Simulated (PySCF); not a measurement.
Spectra and structures to be paired. Method: PySCF 2.14.0, density-fitted response routines, TDDFT wB97X-D/def2-SVPD, vertical, gas phase, core orbitals frozen in the response. Geometries: PBE0-D3(BJ)/def2-SVP; one conformer of each isolated species. Triplets are in the Tamm–Dancoff approximation. Atoms past krypton carry core potentials; spin–orbit coupling is left out.

A. `C=[CH][Cu]<-[C-]#[N+]C`
B. `Oc1ccc2cnoc2c1`
C. `C[Si](C)(O)O`
D. `[SiH3]NC(C)(C)C`
E. `C[O][Zr]([F])([F])[F]`

Lowest singlet levels (six at most, fewer where fewer were computed) with oscillator strengths:

1. 248 nm (f 0.107); 229 nm (f 0.101); 197 nm (f 0.329); 193 nm (f 0.005); 189 nm (f 0.001); 182 nm (f 0.490)
2. 173 nm (f 0.000); 170 nm (f 0.000 summed over 2 states); 161 nm (f 0.005 summed over 2 states); 158 nm (f 0.089); 149 nm (f 0.000); 148 nm (f 0.008 summed over 2 states) [of 10 roots; the last level is left out, as the window may have cut its degenerate partner]; T1 6.82 eV
3. 203 nm (f 0.010); 182 nm (f 0.001); 174 nm (f 0.005); 165 nm (f 0.035); 164 nm (f 0.009); 159 nm (f 0.033); T1 5.90 eV
4. 164 nm (f 0.075); 152 nm (f 0.031); 148 nm (f 0.028); 142 nm (f 0.051); 137 nm (f 0.024); 135 nm (f 0.040); T1 7.38 eV
5. 311 nm (f 0.033); 309 nm (f 0.029); 270 nm (f 0.000); 259 nm (f 0.079); 249 nm (f 0.001 summed over 2 states); 246 nm (f 0.000); T1 3.71 eV

**Question.** Match each spectrum to its molecule.

**Answer.** 1 = B, 2 = E, 3 = D, 4 = C, 5 = A.
- A: S1 at 3.98 eV, HOMO→LUMO (89%); for S1 the Löwdin share of copper is 32% in HOMO and 27% in LUMO; HOMO -7.66 and LUMO 0.64 eV.
- B: S1 at 4.99 eV, HOMO→LUMO (52%), HOMO-1→LUMO (24%), HOMO→LUMO+1 (15%); Löwdin shares by element: HOMO carbon 30% or more, oxygen 16% or more, nitrogen 14% (atoms not listed hold the other 41%); LUMO carbon 42% or more, nitrogen 16% (atoms not listed hold the other 41%); HOMO -8.60 and LUMO 0.43 eV; point group Cs.
- C: S1 at 7.57 eV, HOMO→LUMO (90%); Löwdin shares by element: HOMO carbon 39%, oxygen 19% or more, silicon 15% (atoms not listed hold the other 27%); LUMO silicon 31%, oxygen 24%, carbon 9% or more (atoms not listed hold the other 36%); HOMO -10.03 and LUMO 1.66 eV.
- D: S1 at 6.11 eV, HOMO→LUMO (76%), HOMO→LUMO+2 (9%); Löwdin shares by element: HOMO nitrogen 55%, carbon 13% or more, silicon 10% (atoms not listed hold the other 22%); LUMO silicon 26%, carbon 17% or more, hydrogen 8% or more (atoms not listed hold the other 49%); HOMO -8.50 and LUMO 2.00 eV.
- E: S1 at 7.16 eV, HOMO-1/HOMO→LUMO+1 (≥55%), HOMO-1/HOMO→LUMO+2 (≥38%); for S1 the Löwdin share of zirconium is 6% in HOMO and 70% in LUMO+1 (ligand-to-metal charge transfer by this measure); HOMO -11.14 and LUMO 1.00 eV.

A slash joins orbitals within 0.01 eV of each other, whose weights are summed (≥ marks a lower bound).

Run times: 5 timed runs behind this (TDDFT wB97X-D/def2-SVPD; inputs of 9 to 19 atoms) took 41 to 75 s of wall time each (median 68 s), on one thread of various AMD EPYC, Arm Neoverse and Intel Xeon processors (where recorded). Some hosts were shared with other jobs, which can slow a run.
